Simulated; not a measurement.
The nuclear charge of the mendelevium ion Md+ is varied continuously with 100 electrons held in [Rn] 5f13 7s1. Method: scalar-relativistic Kohn-Sham, BLYP, spin-unpolarised, spherical densities, finite nucleus; Fermi nuclear charge, rms radius 5.89 fm (estimated from 0.836 A^(1/3) + 0.57 fm); computed with a radial shooting solver on a logarithmic mesh with Libxc functionals. By the Hellmann-Feynman theorem dE/dZ = E(electron-nucleus)/Z, the electronic potential at the nucleus (averaged over a nucleus of fixed radius). The scalar-relativistic energy here is not variational (the density holds large components alone), so the two differ by a part that grows with Z.

Z      E (hartree)  E(electron-nucleus)/Z (hartree)  HOMO  e(HOMO) (eV)  <r> HOMO (bohr)
100    -34694.0138                         -893.136    5f        -0.368            1.213
100.5  -35149.6668                         -901.295    5f        -5.673            1.136
101    -35609.5585                         -909.489    7s        -9.740            3.448
101.5  -36073.7137                         -917.733    7s       -13.760            3.214
102    -36542.1624                         -926.033    7s       -18.129            3.027

The central difference of E at Z = 101 is -924.047 hartree, to compare with the third column; the second derivative is -17.1 hartree.

Timing: 5 timed runs behind this took 0.19 to 0.69 s of wall time each (median 0.19 s), on one thread (processor not recorded).
